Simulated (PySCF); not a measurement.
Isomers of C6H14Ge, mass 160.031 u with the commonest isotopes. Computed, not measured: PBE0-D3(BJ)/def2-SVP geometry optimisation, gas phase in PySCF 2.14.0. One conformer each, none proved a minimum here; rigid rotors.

Question: Order these by rotational constant A, largest first.
A. `[CH3:1][C@H:2]1[CH2:3][CH2:4][CH2:5][GeH2:6][CH2:7]1` with C1–C2–C3–C4 -169°, C2–C3–C4–C5 -68°, C3–C4–C5–Ge6 55°, C4–C5–Ge6–C7 -43°
B. `[CH3:1][CH2:2][GeH:3]1[CH2:4][CH2:5][CH2:6][CH2:7]1` with C1–C2–Ge3–C4 170°, C2–Ge3–C4–C5 -102°, Ge3–C4–C5–C6 -39°, C4–C5–C6–C7 52°, C5–C6–C7–Ge3 -36°
C. `[CH3:1][CH:2]([CH3:3])[GeH:4]1[CH2:5][CH2:6][CH2:7]1` with C1–C2–Ge4–C5 164°, C2–Ge4–C5–C6 -131°, Ge4–C5–C6–C7 20°, C5–C6–C7–Ge4 -20°, C2–Ge4–C7–C6 133°
D. `[CH3:1][CH2:2][C@@H:3]1[CH2:4][CH2:5][Ge@@H:6]1[CH3:7]` with C1–C2–C3–C4 177°, C2–C3–C4–C5 -95°, C3–C4–C5–Ge6 -21°, C4–C5–Ge6–C7 133°, C2–C3–Ge6–C5 99°
E. `[CH3:1][GeH2:2][CH:3]1[CH2:4][CH2:5][CH2:6][CH2:7]1` with C1–Ge2–C3–C4 56°, Ge2–C3–C4–C5 165°, C3–C4–C5–C6 -25°, C4–C5–C6–C7 0°, C5–C6–C7–C3 25°

Answer: E (4126 MHz), B (3467 MHz), C (3322 MHz), A (2739 MHz), D (2230 MHz).

Question: Order these by radius of gyration √(Σ m r²/M), largest first.
A. `[CH3:1][C@H:2]1[CH2:3][CH2:4][CH2:5][GeH2:6][CH2:7]1` with C1–C2–C3–C4 -169°, C2–C3–C4–C5 -68°, C3–C4–C5–Ge6 55°, C4–C5–Ge6–C7 -43°
B. `[CH3:1][CH:2]([CH3:3])[GeH:4]1[CH2:5][CH2:6][CH2:7]1` with C1–C2–Ge4–C5 164°, C2–Ge4–C5–C6 -131°, Ge4–C5–C6–C7 20°, C5–C6–C7–Ge4 -20°, C2–Ge4–C7–C6 133°
C. `[CH3:1][CH2:2][C@@H:3]1[CH2:4][CH2:5][Ge@H:6]1[CH3:7]` with C1–C2–C3–C4 -64°, C2–C3–C4–C5 -149°, C3–C4–C5–Ge6 22°, C4–C5–Ge6–C7 -135°, C2–C3–Ge6–C5 139°
D. `[CH3:1][GeH2:2][CH:3]1[CH2:4][CH2:5][CH2:6][CH2:7]1` with C1–Ge2–C3–C4 56°, Ge2–C3–C4–C5 165°, C3–C4–C5–C6 -25°, C4–C5–C6–C7 0°, C5–C6–C7–C3 25°

Answer: D (1.993 Å), C (1.906 Å), A (1.846 Å), B (1.762 Å).

Question: Order these by rotational constant C, largest first.
A. `[CH3:1][CH:2]([CH3:3])[GeH:4]1[CH2:5][CH2:6][CH2:7]1` with C1–C2–Ge4–C5 164°, C2–Ge4–C5–C6 -131°, Ge4–C5–C6–C7 20°, C5–C6–C7–Ge4 -20°, C2–Ge4–C7–C6 133°
B. `[CH3:1][C@H:2]1[CH2:3][CH2:4][CH2:5][GeH2:6][CH2:7]1` with C1–C2–C3–C4 -169°, C2–C3–C4–C5 -68°, C3–C4–C5–Ge6 55°, C4–C5–Ge6–C7 -43°
C. `[CH3:1][GeH2:2][CH:3]1[CH2:4][CH2:5][CH2:6][CH2:7]1` with C1–Ge2–C3–C4 56°, Ge2–C3–C4–C5 165°, C3–C4–C5–C6 -25°, C4–C5–C6–C7 0°, C5–C6–C7–C3 25°
D. `[CH3:1][CH2:2][C@@H:3]1[CH2:4][CH2:5][Ge@H:6]1[CH3:7]` with C1–C2–C3–C4 -64°, C2–C3–C4–C5 -149°, C3–C4–C5–Ge6 22°, C4–C5–Ge6–C7 -135°, C2–C3–Ge6–C5 139°
E. `[CH3:1][CH2:2][C@@H:3]1[CH2:4][CH2:5][Ge@@H:6]1[CH3:7]` with C1–C2–C3–C4 177°, C2–C3–C4–C5 -95°, C3–C4–C5–Ge6 -21°, C4–C5–Ge6–C7 133°, C2–C3–Ge6–C5 99°

Answer: A (1165 MHz), E (1110 MHz), B (960.7 MHz), D (917.8 MHz), C (818.6 MHz).

```tsv
SMILES	point group	Ia (u·Å²)	Ib (u·Å²)	Ic (u·Å²)	κ	μa (D)	μb (D)	μc (D)
[CH3][GeH2][CH]1CCCC1	C1	122.49	531.58	617.39	-0.92	0.37	0.63	0.34
C[CH](C)[GeH]1[CH2]C[CH2]1	C1	152.12	407.95	433.99	-0.93	0.59	0.36	0.04
CC[C@@H]1C[CH2][Ge@@H]1[CH3]	C1	226.59	308.49	455.15	-0.06	0.18	0.42	0.35
C[C@H]1CC[CH2][GeH2][CH2]1	C1	184.54	379.59	526.05	-0.58	0.61	0.38	0.19
C[CH2][GeH]1[CH2]CC[CH2]1	C1	145.77	409.57	458.32	-0.89	0.05	0.00	0.51
CC[C@@H]1C[CH2][Ge@H]1[CH3]	C1	153.30	459.16	550.63	-0.85	0.33	0.32	0.49
```

Time and hardware: 6 timed runs behind this (PBE0-D3(BJ)/def2-SVP geometry optimisation; inputs of 21 atoms) needed 1.8 to 4.2 min of wall time each (median 2.6 min), on one thread of various AMD EPYC and Arm Neoverse processors (where recorded). Some hosts were shared, so the times are rough.
